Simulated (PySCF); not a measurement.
B(H)3(CO) (CH₃BO), SMILES B.[C-]#[O+] (of its parts, which are bonded in the computed structure), neutral, multiplicity 1. Atoms are numbered in the order given.

```xyz
6

B      0.0000     0.0000    -1.3296
H     -1.0163    -0.5868    -1.6486
H      0.0000     1.1735    -1.6486
H      1.0163    -0.5868    -1.6486
O      0.0000     0.0000     1.3182
C      0.0000     0.0000     0.1747
```
Charge 0, spin multiplicity 1.

Coordinates come from a PBE-D3(BJ)/def2-TZVP optimisation. The isomer is the one that the SMILES or the coordinates give; other isomers of the formula were not compared.

Calculation: PBE-D3(BJ)/def2-TZVP (PySCF 2.14.0).

Frequencies are harmonic and unscaled.

Modes within 1.5 cm⁻¹ of each other (mostly degenerate sets) share a row, with their intensities summed.

Task: List the normal modes with their intensities. (Estimate from the structure and the level; the computed values follow.)

Result: 
```json
[
 {"mode": "1–2", "ν (cm⁻¹)": "289", "IR (km/mol)": "5.0", "Raman (Å⁴/amu)": "0.5", "depolarisation": "0.75", "moving atoms (share of kinetic energy)": "H 49 %, C 35 %, O 16 %"},
 {"mode": "3–4", "ν (cm⁻¹)": "776", "IR (km/mol)": "10.8", "Raman (Å⁴/amu)": "0.6", "depolarisation": "0.75", "moving atoms (share of kinetic energy)": "H 40 %, C 31 %, B 25 %"},
 {"mode": "5", "ν (cm⁻¹)": "796", "IR (km/mol)": "22.9", "Raman (Å⁴/amu)": "19.9", "depolarisation": "0.17", "moving atoms (share of kinetic energy)": "B 35 %, H 33 %, O 22 %, C 9 %"},
 {"mode": "6", "ν (cm⁻¹)": "1041", "IR (km/mol)": "0.6", "Raman (Å⁴/amu)": "10.1", "depolarisation": "0.64", "moving atoms (share of kinetic energy)": "H 62 %, B 36 %"},
 {"mode": "7–8", "ν (cm⁻¹)": "1052", "IR (km/mol)": "0.4", "Raman (Å⁴/amu)": "24.2", "depolarisation": "0.75", "moving atoms (share of kinetic energy)": "H 94 %"},
 {"mode": "9", "ν (cm⁻¹)": "2134", "IR (km/mol)": "474.2", "Raman (Å⁴/amu)": "49.8", "depolarisation": "0.36", "moving atoms (share of kinetic energy)": "C 62 %, O 38 %"},
 {"mode": "10", "ν (cm⁻¹)": "2408", "IR (km/mol)": "0.0", "Raman (Å⁴/amu)": "238.2", "depolarisation": "0.00", "moving atoms (share of kinetic energy)": "H 98 %"},
 {"mode": "11–12", "ν (cm⁻¹)": "2483", "IR (km/mol)": "45.3", "Raman (Å⁴/amu)": "213.4", "depolarisation": "0.75", "moving atoms (share of kinetic energy)": "H 90 %, B 10 %"}
]
```
